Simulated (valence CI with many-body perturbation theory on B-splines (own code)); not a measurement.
**At LIII: electric-dipole lines**

Calculated by valence CI with perturbative core correlation (CI+MBPT): five valence electrons over a frozen Dirac-Fock core [Ar] 3d10, radial functions for each j: 9 s, 9 p, 8 d, 6 f, 3 g, 1 h, with the one-electron correlation potential Σ1, the two-electron term Σ2, the three-electron term Σ3, Breit, model QED; selected CI, second order for the rest (own B-spline code, finite nucleus).

The last digits are not significant, and no measured levels were compared; by estimate large intervals hold to a few tenths of a per cent, small ones and those within an open d or f shell to about a per cent. Among the levels kept, up to 340 cm⁻¹ of a level comes from second order outside the variational space, and about a tenth of that is noise between levels of different J, which matters for small intervals.

Lines 151 to 200 of 207 in falling wavelength, among levels below 4936.0 × 10³ cm⁻¹, chosen from the strongest by gf and those to the six lowest levels. Wavelengths and rates use the calculated energies. Electric multipoles are in the length gauge, E1 and E2 with the static RPA response of the core. Weak lines are less certain than strong ones. Lines between different terms over intervals too small for the method are left out, as are lines whose strength nearly cancels. The highest levels of a list are the least certain.

Levels are named by their leading jj configuration (3d3/2^4 stands for four electrons in 3d with j = 3/2), which in mixed levels can hold well under half, so a name can repeat and another be missing. Letters in brackets count levels of one name in rising energy.

```csv
λ vac (nm),Upper,Lower,A (s⁻¹),log gf,Branch %
3.871,(4s 4p1/2^2 4p3/2 4d5/2) J=5/2 [a],(4s^2 4p1/2^2 4d5/2) J=5/2,2.38e+11,-0.49,40.3
3.852,(4s 4p1/2^2 4p3/2^2) J=5/2,(4s^2 4p1/2^2 4p3/2) J=3/2,3.66e+11,-0.31,91.2
3.848,(4s 4p1/2 4p3/2^3) J=3/2 [a],(4s^2 4p1/2 4p3/2^2) J=5/2,5.12e+10,-1.34,4.1
3.790,(4s 4p1/2^2 4p3/2 4d5/2) J=7/2 [a],(4s^2 4p1/2^2 4d5/2) J=5/2,7.00e+10,-0.92,11.5
3.786,(4s 4p1/2^2 4p3/2 4d5/2) J=3/2 [a],(4s^2 4p1/2^2 4d5/2) J=5/2,1.43e+11,-0.91,30.5
3.771,(4s 4p1/2 4p3/2^3) J=3/2 [a],(4s^2 4p1/2 4p3/2^2) J=3/2,1.18e+12,0.00,93.5
3.727,(4s 4p1/2 4p3/2^3) J=5/2,(4s^2 4p1/2 4p3/2^2) J=5/2,1.23e+12,0.19,96.3
3.695,(4s 4p1/2^2 4p3/2 4d5/2) J=7/2 [b],(4s^2 4p1/2^2 4d5/2) J=5/2,9.71e+11,0.20,67.3
3.691,(4s 4p1/2^2 4p3/2 4d3/2) J=3/2 [b],(4s^2 4p1/2^2 4d3/2) J=3/2,7.32e+11,-0.22,87.5
3.678,(4s 4p1/2 4p3/2^3) J=1/2,(4s^2 4p1/2 4p3/2^2) J=1/2,1.25e+12,-0.30,44.4
3.664,(4s 4p1/2 4p3/2^3) J=3/2 [b],(4s^2 4p1/2 4p3/2^2) J=1/2,6.15e+11,-0.31,22.5
3.655,(4s 4p1/2 4p3/2^3) J=5/2,(4s^2 4p1/2 4p3/2^2) J=3/2,1.97e+10,-1.62,1.5
3.644,(4s 4p1/2^2 4p3/2^2) J=1/2,(4s^2 4p1/2^2 4p3/2) J=3/2,7.73e+11,-0.51,94.3
3.636,(4s^2 4p1/2 4d3/2^2) J=5/2,(4s^2 4p1/2^2 4d5/2) J=5/2,1.62e+09,-2.72,0.1
3.623,(4s 4p1/2^2 4p3/2^2) J=3/2,(4s^2 4p1/2^2 4p3/2) J=3/2,1.48e+12,0.07,95.2
3.604,(4s 4p1/2^2 4p3/2 4d5/2) J=3/2 [b],(4s^2 4p1/2^2 4d5/2) J=5/2,9.15e+11,-0.15,61.2
3.603,(4s 4p1/2^2 4p3/2 4d3/2) J=1/2 [b],(4s^2 4p1/2^2 4d3/2) J=3/2,1.31e+12,-0.29,92.1
3.598,(4s 4p1/2^2 4p3/2 4d3/2) J=5/2 [b],(4s^2 4p1/2^2 4d3/2) J=3/2,1.78e+12,0.32,95.4
3.575,(4s 4p1/2 4p3/2^3) J=3/2 [b],(4s^2 4p1/2 4p3/2^2) J=5/2,2.08e+12,0.20,75.9
3.574,(4s 4p1/2^2 4p3/2 4d5/2) J=5/2 [b],(4s^2 4p1/2^2 4d5/2) J=5/2,8.00e+11,-0.04,44.9
3.521,(4s 4p1/2 4p3/2^3) J=1/2,(4s^2 4p1/2 4p3/2^2) J=3/2,1.51e+12,-0.25,53.8
3.508,(4s 4p1/2 4p3/2^3) J=3/2 [b],(4s^2 4p1/2 4p3/2^2) J=3/2,1.07e+10,-2.10,0.4
3.373,(4s^2 4p1/2 4d3/2^2) J=3/2,(4s^2 4p1/2^2 4d5/2) J=5/2,8.44e+09,-2.24,0.1
3.344,(4s 4p1/2^2 4p3/2 4d5/2) J=5/2 [a],(4s^2 4p1/2^2 4d3/2) J=3/2,5.63e+08,-3.25,0.1
3.281,(4s 4p1/2^2 4p3/2 4d5/2) J=3/2 [a],(4s^2 4p1/2^2 4d3/2) J=3/2,1.73e+10,-1.95,3.7
3.210,(4s^2 4p1/2 4p3/2 4d3/2) J=5/2 [a],(4s^2 4p1/2^2 4p3/2) J=3/2,4.15e+09,-2.41,20.6
3.203,(4s^2 4p1/2 4p3/2 4d3/2) J=3/2 [a],(4s^2 4p1/2^2 4p3/2) J=3/2,1.49e+11,-1.04,81.1
3.202,(4s^2 4p1/2 4p3/2 4d3/2) J=1/2 [a],(4s^2 4p1/2^2 4p3/2) J=3/2,3.01e+09,-3.03,14.2
3.169,(4s 4p1/2^2 4p3/2 4d5/2) J=1/2,(4s^2 4p1/2^2 4d3/2) J=3/2,9.73e+09,-2.53,1.5
3.167,(4s^2 4p1/2 4d3/2^2) J=5/2,(4s^2 4p1/2^2 4d3/2) J=3/2,1.44e+12,0.11,96.4
3.143,(4s 4p1/2^2 4p3/2 4d5/2) J=3/2 [b],(4s^2 4p1/2^2 4d3/2) J=3/2,4.34e+08,-3.59,0.0
3.139,(4s^2 4p3/2^2 4d3/2) J=3/2,(4s^2 4p1/2 4p3/2^2) J=1/2,2.56e+11,-0.82,6.5
3.127,(4s^2 4p3/2^2 4d3/2) J=1/2,(4s^2 4p1/2 4p3/2^2) J=1/2,6.26e+10,-1.74,1.7
3.120,(4s 4p1/2^2 4p3/2 4d5/2) J=5/2 [b],(4s^2 4p1/2^2 4d3/2) J=3/2,1.60e+10,-1.85,0.9
3.073,(4s^2 4p3/2^2 4d3/2) J=3/2,(4s^2 4p1/2 4p3/2^2) J=5/2,9.87e+11,-0.25,24.9
3.066,(4s^2 4p3/2^2 4d3/2) J=5/2,(4s^2 4p1/2 4p3/2^2) J=5/2,1.86e+12,0.20,58.7
3.054,(4s^2 4p3/2^2 4d3/2) J=7/2,(4s^2 4p1/2 4p3/2^2) J=5/2,2.80e+12,0.50,100.0
3.024,(4s^2 4p3/2^2 4d3/2) J=3/2,(4s^2 4p1/2 4p3/2^2) J=3/2,2.72e+12,0.17,68.6
3.017,(4s^2 4p3/2^2 4d3/2) J=5/2,(4s^2 4p1/2 4p3/2^2) J=3/2,1.31e+12,0.03,41.3
3.017,(4s^2 4p1/2 4p3/2 4d3/2) J=5/2 [b],(4s^2 4p1/2^2 4p3/2) J=3/2,3.78e+12,0.49,99.9
3.013,(4s^2 4p3/2^2 4d3/2) J=1/2,(4s^2 4p1/2 4p3/2^2) J=3/2,3.60e+12,-0.01,97.9
3.004,(4s^2 4p1/2 4d3/2^2) J=1/2,(4s^2 4p1/2^2 4d3/2) J=3/2,3.33e+12,-0.04,98.2
3.001,(4s^2 4p1/2 4p3/2 4d3/2) J=3/2 [b],(4s^2 4p1/2^2 4p3/2) J=3/2,5.07e+12,0.44,99.9
2.993,(4s^2 4p1/2 4p3/2 4d3/2) J=1/2 [b],(4s^2 4p1/2^2 4p3/2) J=3/2,4.12e+12,0.04,99.4
2.966,(4s^2 4p1/2 4d3/2^2) J=3/2,(4s^2 4p1/2^2 4d3/2) J=3/2,6.35e+12,0.53,99.2
2.846,(4s^2 4p1/2 4p3/2 4d5/2) J=3/2 [a],(4s^2 4p1/2^2 4p3/2) J=3/2,5.07e+07,-4.61,0.0
2.830,(4s^2 4p1/2 4p3/2 4d5/2) J=5/2 [a],(4s^2 4p1/2^2 4p3/2) J=3/2,3.25e+10,-1.63,10.8
2.746,(4s^2 4p1/2 4p3/2 4d5/2) J=5/2 [b],(4s^2 4p1/2^2 4p3/2) J=3/2,3.82e+10,-1.59,2.9
2.721,(4s^2 4p1/2 4p3/2 4d5/2) J=3/2 [b],(4s^2 4p1/2^2 4p3/2) J=3/2,3.24e+10,-1.84,5.2
2.710,(4s^2 4p1/2 4p3/2 4d5/2) J=1/2,(4s^2 4p1/2^2 4p3/2) J=3/2,1.82e+10,-2.40,2.3
```

How does gf follow from A for the line at 3.024 nm?

gf = 1.4992 × (2J+1)_upper × A / σ², with σ = 3306973 cm⁻¹ and 2J+1 = 4: gf = 1.49.

Timing: the run behind this took 4 min (wall time) on one thread of Arm Neoverse V1. The host was shared with other jobs.
